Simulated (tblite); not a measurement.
Start geometry of `N#CC[C](S)OCF` [radical] from a force field or distance geometry (Å):
```
atom  x, y, z in Å
N1    -2.689   -1.233   -0.336
C2    -1.779   -0.646   -0.747
C3    -0.591    0.075   -1.231
C4     0.058    0.842   -0.120
S5    -0.310    2.505    0.153
O6     1.225    0.355    0.439
C7     1.067   -0.910    1.070
F8     0.981   -1.853    0.108
H9    -0.904    0.764   -2.029
H10    0.106   -0.615   -1.695
H11    0.707    2.788    0.971
H12    0.174   -0.950    1.716
H13    1.951   -1.123    1.683
```

What comes out of this run: GFN2-xTB geometry optimisation, gas phase (tblite)?

```
atom  x, y, z in Å
N1    -2.5580   -0.9359    0.1126
C2    -1.7017   -0.5127   -0.5175
C3    -0.5734    0.0630   -1.2205
C4     0.2450    0.9050   -0.2936
S5    -0.3427    2.5096    0.0668
O6     1.0354    0.3715    0.7075
C7     0.9923   -0.9723    0.9817
F8     1.5798   -1.7001   -0.0252
H9    -0.9502    0.6988   -2.0265
H10    0.0312   -0.7425   -1.6507
H11    0.6753    2.8146    0.8691
H12   -0.0291   -1.3651    1.0942
H13    1.5918   -1.1334    1.8844
```

The energy falls by 0.229 eV over 101 L-BFGS steps, the largest force on an atom goes from 1.95 to 0.006 eV/Å, and the atoms move by 0.372 Å rms after alignment. The bond that changes most is O6–C7 (ends: oxygen bonded to 2 C; carbon bonded to F, O and 2 H), which shortens by 0.049 Å. Bonds longer at the end by more than 0.005 Å: 3 of 12; shorter: 4. Among the angles that change most is C4–O6–C7, from 113.5° to 120.3°. Among the dihedrals that turn most is C3–C4–O6–C7, from -63° to -7°. Rotational constants go from 1929, 1438, 922.7 to 1988, 1416, 966.9 MHz. The orientation of the end geometry is arbitrary; only internal coordinates are fixed.

Its GFN2-xTB frequencies are all real (lowest 28 cm⁻¹). 3 starts were optimised and ended at 0.00, 0.74 and 1.39 kcal/mol (GFN2-xTB); the lowest of these is shown.

One conformer stands for the species.

These are computed values.

Wall time of the runs with 13 atoms in the input: GFN2-xTB harmonic vibrations run, 0.38 s; GFN2-xTB geometry optimisation, 0.57 s. They ran on one thread of Arm Neoverse V1. Each time covers all that its run computed. The hosts were shared, so the times are rough.
